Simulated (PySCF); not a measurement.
Compound: CF3CH(OH)CH3, C₃H₅F₃O.
Atom-mapped SMILES: `[CH3:1][C@H:2]([OH:3])[C:4]([F:5])([F:6])[F:7]` (hydrogens: H8, H9, H10 on C1; H11 on C2; H12 on O3)

Torsions of this conformer, `[CH3:1][C@H:2]([OH:3])[C:4]([F:5])([F:6])[F:7]`: C1–C2–C4–F5 -67°, H–O3–C2–C1 179°.

The closed-shell ground state was solved at several levels (PySCF, density fitting, gas phase, non-relativistic). Isolated species at its PBE0-D3(BJ)/def2-SVP geometry (one conformer only).

```tsv
level	basis functions	HOMO (eV)	LUMO (eV)	gap (eV)	dipole (D)
PBE0/cc-pVTZ	280	-8.56	1.11	9.67	1.52
PBE0/def2-TZVP	247	-8.64	0.99	9.63	1.58
BLYP/pcSseg-1	144	-6.73	0.31	7.04	1.44
PBE0/aug-cc-pVDZ	206	-8.68	-0.17	8.51	1.60
LDA/pcSseg-1	144	-6.99	0.16	7.15	1.50
CAM-B3LYP/def2-SVPD	192	-10.33	1.01	11.34	1.69
KT3/pcSseg-1	144	-7.01	0.18	7.19	1.44
```

(1) Estimate the row for B97-2/pcSseg-1, a basis of 144 functions; the other rows only guide the guess.

(2) Over all these levels, which gives the widest orbital gap and which the narrowest?

(3) How much does the basis alone move the frontier levels among the 3 PBE0 rows?

(4) How far do the dipole and the HOMO energy spread over the levels?

Answers

(1) HOMO -8.34 eV, LUMO 1.26 eV, gap 9.60 eV, dipole 1.57 D.

(2) CAM-B3LYP/def2-SVPD (range-separated hybrid) has the widest, 11.34 eV, and BLYP/pcSseg-1 (GGA) the narrowest, 7.04 eV. Functional and basis both differ between the two, so the spread mixes both effects.

(3) The HOMO by 0.12 eV and the LUMO by 1.28 eV. By rising basis size (HOMO, LUMO in eV): aug-cc-pVDZ -8.68, -0.17; def2-TZVP -8.64, 0.99; cc-pVTZ -8.56, 1.11.

(4) The dipole runs from 1.44 to 1.69 D (mean 1.54 D) and the HOMO from -10.33 to -6.73 eV.

Time and hardware: 8 timed runs behind this (inputs of 12 atoms) needed 12 to 51 s of wall time each (median 23 s), on one thread of Arm Neoverse V1 (where recorded). Of these: B97-2/pcSseg-1 NMR shielding, 12 s; LDA/pcSseg-1 NMR shielding, 15 s; KT3/pcSseg-1 NMR shielding, 20 s; PBE0/aug-cc-pVDZ NMR shielding, 27 s; TDDFT CAM-B3LYP/def2-SVPD, 44 s; PBE0/cc-pVTZ NMR shielding, 51 s. This isn't a like-for-like benchmark. Some hosts were shared, so the times are rough.
